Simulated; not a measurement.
System: ammonia with 1 HF, sum formula NH$_{4}$F (charge 0, singlet). 
Structure (B3LYP-D3(BJ)/def2-TZVP minimum search):
```xyz
6

N      0.1284     1.0294    -0.6349
H     -0.2045     0.9143    -1.5858
H     -0.3964     1.7863    -0.2109
H      1.1015     1.3113    -0.6779
F     -0.1501    -1.2032     0.7421
H     -0.0485    -0.3888     0.2398
```

Computed values are from the program. Correlated levels leave the core frozen unless marked. UHF or UKS for open shells. No spin-orbit coupling. No relativistic terms. CBS(X,Y): correlation extrapolated as X^-3; Hartree-Fock from the larger set. [CCSD(T)-MP2]/basis is that difference in the basis named.

**Question.** What is the atomisation energy De at CCSD(T)/CBS(cc-pVTZ,cc-pVQZ)?

**Answer.** 1889.3 kJ/mol.

**Question.** What is the vertical ionisation energy (to the doublet) at RI-MP2/CBS(aug-cc-pVTZ,aug-cc-pVQZ)+[CCSD(T)-MP2]/aug-cc-pVTZ?

**Answer.** 12.29 eV.

**Question.** What is the total energy at CCSD(T)/CBS(cc-pVTZ,cc-pVQZ)?

**Answer.** -156.9154 Eh.

**Question.** What is the dipole moment at CCSD(T)/aug-cc-pVDZ?

**Answer.** 4.61 D.

**Question.** What is the T1 diagnostic at CCSD/def2-QZVPP?

**Answer.** 0.009.
